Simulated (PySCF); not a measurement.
**Spinor energies of Fr⁵²⁺ (francium, charge +52)**

Start: [Ar] 3d10 4s2 4p5; 4p1/2 filled at m_j = -1/2, +1/2; 4p3/2 filled at m_j = -1/2, +1/2, +3/2. Calculated with PySCF 2.14 in an even-tempered Gaussian basis (16 s from 8 bohr⁻², ratio 2.8; 14 p from 10 bohr⁻², ratio 2.8; 8 d from 18 bohr⁻², ratio 2.8; 4 f from 47 bohr⁻², ratio 3): generalised Hartree-Fock with the X2C-1e Hamiltonian and a Gaussian nucleus; one run each with spin-orbit coupling (SO) switched off, then screened by Boettger's factors.

```
spinor shell  electrons  ε, spin-free (eV)  ε, screened SO (eV)  weight of nominal j (screened SO)  rms radius, screened SO (bohr)
       1s1/2          2          -104577.5            -104518.8                              1.000                          0.0166
       2s1/2          2           -21600.9             -21580.8                              1.000                          0.0671
       2p1/2          2           -18731.5             -20859.5                              1.000                          0.0565
       2p3/2          4           -18731.5             -17939.0                              1.000                          0.0653
       3s1/2          2            -7405.0              -7397.1                              1.000                           0.169
       3p1/2          2            -6576.8              -7081.0                              1.000                           0.161
       3p3/2          4            -6576.8              -6381.6                              1.000                           0.178
       3d3/2          4            -5805.2              -5888.5                              1.000                           0.154
       3d5/2          6            -5805.2              -5742.4                              1.000                           0.158
       4s1/2          2            -3472.5              -3469.7                              1.000                           0.355
       4p1/2          2            -3172.3              -3335.4                              1.000                           0.346
       4p3/2          3            -3172.3              -3108.7                              1.000                           0.370
```

```tsv
quantity	spin-free	screened SO
E (hartree)	-22203.37271	-22263.06500
M_J	3/2	3/2
⟨J²⟩	3.751	3.750
⟨L²⟩	2.000	2.145
⟨S²⟩	0.750	0.896
```

Each row is a mean over spinors that exchange with the open shell spreads, by up to 15.550 eV (4s1/2).

Breit and QED terms are absent; they matter most for the inner s and p1/2 levels.

Densities and radii are taken from the X2C orbitals without a picture-change correction, which distorts them close to the nucleus.

Without spin-orbit coupling the j labels of p, d and f shells carry no meaning; the spin-free column gives the mean over the occupied spinors of each nl shell.
